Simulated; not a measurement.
The input:
Input:
```yaml
crystal:
  periodic: [false, false, false]
  atoms:
    - {symbol: C, position_ang: [1.52061639, 0.69110205, -0.00537013]}
    - {symbol: C, position_ang: [0.01160357, 0.83116525, 0.00317706]}
    - {symbol: S, position_ang: [-0.76180616, -0.83788851, 0.00077464]}
    - {symbol: H, position_ang: [-2.02039087, -0.40414507, 0.00913826]}
    - {symbol: H, position_ang: [-0.33041049, 1.34965505, 0.89884698]}
    - {symbol: H, position_ang: [-0.33986788, 1.35660473, -0.88474809]}
    - {symbol: H, position_ang: [1.98452811, 1.67524859, -0.00399531]}
    - {symbol: H, position_ang: [1.85553895, 0.14418625, 0.87317856]}
    - {symbol: H, position_ang: [1.84618103, 0.15106283, -0.89165625]}
basis:
  gaussian:
    orbitals: STO-3G
magnetization: {spin_polarized: false}
correlation: {method: ccsd_t, electrons: outside_noble_gas}
accuracy: high
```

### Question
Give the number of basis functions at the level CCSD(T)/STO-3G.

### Answer
25

### Question
Predict the total energy from CCSD(T)/STO-3G.

### Answer
-471.649698 Ha

### Question
What T1 diagnostic does CCSD(T)/STO-3G give?

### Answer
0.004

### Question
Give the coupled-cluster correlation energy (without the perturbative part) at the level CCSD(T)/STO-3G.

### Answer
-0.1755 Eh

### Question
What MP2 correlation energy does CCSD(T)/STO-3G give?

### Answer
-0.1301 Eh
